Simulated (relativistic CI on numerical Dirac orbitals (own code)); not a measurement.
**Judd-Ofelt analysis for Bk4+**

Computed by Dirac-Coulomb-Breit CI, orbitals from a KLI potential per configuration, model QED (radiative potential, 1s self-energy scaled to tabulated hydrogen-like ionisation energies), valence Slater integrals scaled by 0.7 (own radial code, finite nucleus).

Configuration 5f⁷ alone, in intermediate coupling. Take Ω₂ = 3.9, Ω₄ = 4.45, Ω₆ = 0.37 (10⁻²⁰ cm²) and refractive index n = 1.9 as given. A_ED = 64π⁴e²ν³ n(n² + 2)²/[27h(2J + 1)] Σ Ω_λ |U^λ|², in Gaussian units with ν in cm⁻¹, and A_MD is n³ times the free-ion magnetic-dipole rate; a dash marks a rate that is forbidden or under 2 % of the level's free-ion decay.

Emitting level ⁴D°7/2 at 27571 cm⁻¹ (radiative decay alone: multiphonon quenching in a host is left out, and the level can lie too high or too low):

| To | ν (cm⁻¹) | U² squared | U⁴ squared | U⁶ squared | Free-ion A(M1) (s⁻¹) |
| --- | --- | --- | --- | --- | --- |
| ⁸S°7/2 | 27571 | 0.0349 | 0.0102 | 0.0000 | 26.2 |
| ⁴D°7/2 | 13146 | 0.1550 | 0.0266 | 0.0143 | 3.73 |
| ⁶P°5/2 | 8300 | 0.0000 | 0.1329 | 0.0303 | 2.51 |
| ⁶I°7/2 | 7308 | 0.0121 | 0.0103 | 0.0000 | - |
| ⁶I°9/2 | 6450 | 0.0009 | 0.1085 | 0.0431 | 2.57 |
| ⁶P°3/2 | 5519 | 0.1587 | 0.0911 | 0.0000 | - |
| ⁶I°17/2 | 4528 | 0.0000 | 0.0000 | 0.0468 | - |
| ⁶I°11/2 | 3675 | 0.0534 | 0.0325 | 0.2014 | - |
| ⁶I°13/2 | 2596 | 0.0000 | 0.0027 | 0.3648 | - |
| ⁶I°15/2 | 2021 | 0.0000 | 0.2074 | 0.2885 | - |
| ⁶D°9/2 | 1952 | 0.0235 | 0.0219 | 0.0090 | - |

Give the rates, branching ratios and the radiative lifetime.

The rates are:

```
     To  λ (nm)  A_ED (s⁻¹)  A_MD (s⁻¹)  β (%)
 ⁸S°7/2     363        2280         180   62.3
 ⁴D°7/2     761         994        25.6   25.8
 ⁶P°5/2    1205         207        17.2    5.7
 ⁶I°7/2    1368        21.8           0    0.6
 ⁶I°9/2    1550        80.9        17.6    2.5
 ⁶P°3/2    1812         103           0    2.6
⁶I°17/2    2208       0.967           0    0.0
⁶I°11/2    2721        12.8           0    0.3
⁶I°13/2    3852        1.54           0    0.0
⁶I°15/2    4949        5.11           0    0.1
 ⁶D°9/2    5124        0.86           0    0.0
```

τ_rad = 2.53e-04 s. Computed level positions enter as ν³, so measured ones would change the rates. For the strongest line (363 nm) and an assumed effective width Δλ = 3.9 nm (300 cm⁻¹), the Füchtbauer-Ladenburg formula σ = λ⁴A/(8πcn²Δλ) gives a peak emission cross-section of 0.4 × 10⁻²⁰ cm².

Run time: the run behind this took 0.38 s of wall time on one thread (processor not recorded).
